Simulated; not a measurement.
**A relaxation, step by step**

C2H8AlNO, closed shell, PBE0-D4/def2-TZVP. Settings:

```yaml
hamiltonian: {xc: pbe0, dispersion: d4}
relax: {f_tol: 0.005, max_steps: 200}
```

Start, a step off a saddle point along its unstable mode:

Al1  (0.681, -1.029, -0.894)
O2  (2.227, -0.976, 0.174)
N3  (-0.570, -0.090, -0.132)
C4  (-1.863, 0.218, 0.389)
C5  (0.519, 0.920, -0.097)
H6  (1.612, 0.168, 0.030)
H7  (0.833, -1.892, -2.196)
H8  (2.226, -1.341, 1.065)
H9  (-2.506, -0.663, 0.359)
H10  (-2.371, 1.012, -0.171)
H11  (-1.811, 0.549, 1.435)
H12  (0.396, 1.721, -0.852)
H13  (0.627, 1.404, 0.891)
(Å)

```
               step  energy less the last (meV)  largest force component (eV/Å)
                  1                      2575.5                           2.318
                  2                      2295.2                           2.354
                  3                      1692.9                           2.097
                  4                      1170.4                           1.307
                  5                       823.8                           2.110
                  6                       517.0                           0.756
                  7                       381.0                           0.635
                  8                       270.5                           0.458
                  9                       201.1                           0.387
                 10                       132.3                           0.396
                 11                        78.8                           0.323
                 12                        41.4                           0.090
13 (rejected trial)                        79.2                           1.477
                 14                        27.0                           0.165
                 15                        16.4                           0.134
                 16                         5.6                           0.067
17 (rejected trial)                        25.3                           0.933
                 18                         2.6                           0.034
                 19                         1.2                           0.175
20 (rejected trial)                         1.3                           0.150
                 21                         0.2                           0.065
                 22                         0.1                           0.032
                 23                         0.1                           0.017
                 24                         0.0                           0.006
                 25                         0.0                           0.003
```

Step 24, positions (Å) and forces (eV/Å):

```csv
atom,x,y,z,Fx,Fy,Fz
Al1,0.585,-1.490,-0.440,0.002,-0.004,-0.002
O2,2.267,-1.689,-0.385,-0.001,0.006,0.001
N3,-0.202,0.037,-0.002,0.005,0.000,0.002
C4,-1.634,0.204,-0.050,-0.002,0.001,0.000
C5,0.475,1.231,0.432,0.000,-0.001,-0.001
H6,1.558,1.080,0.459,-0.001,0.000,0.000
H7,-0.297,-2.710,-0.898,0.000,0.001,0.001
H8,2.908,-1.029,-0.129,-0.004,-0.004,-0.001
H9,-2.121,-0.717,-0.383,0.000,0.000,0.000
H10,-1.927,1.006,-0.743,0.000,-0.001,0.001
H11,-2.047,0.461,0.937,0.001,0.000,-0.001
H12,0.276,2.080,-0.238,0.001,0.000,0.000
H13,0.160,1.536,1.441,0.000,-0.001,-0.001
```

Last step (25):

Al1  (0.584, -1.490, -0.441)
O2  (2.267, -1.688, -0.386)
N3  (-0.202, 0.037, -0.002)
C4  (-1.634, 0.204, -0.050)
C5  (0.476, 1.231, 0.432)
H6  (1.558, 1.080, 0.460)
H7  (-0.297, -2.711, -0.898)
H8  (2.907, -1.029, -0.128)
H9  (-2.121, -0.717, -0.382)
H10  (-1.927, 1.005, -0.743)
H11  (-2.047, 0.461, 0.937)
H12  (0.277, 2.079, -0.239)
H13  (0.159, 1.536, 1.441)
(Å)

The run took 20 s on 8 CPU threads of an AMD EPYC 9R45 (shared host), with 0.6 GiB of host memory at its peak.
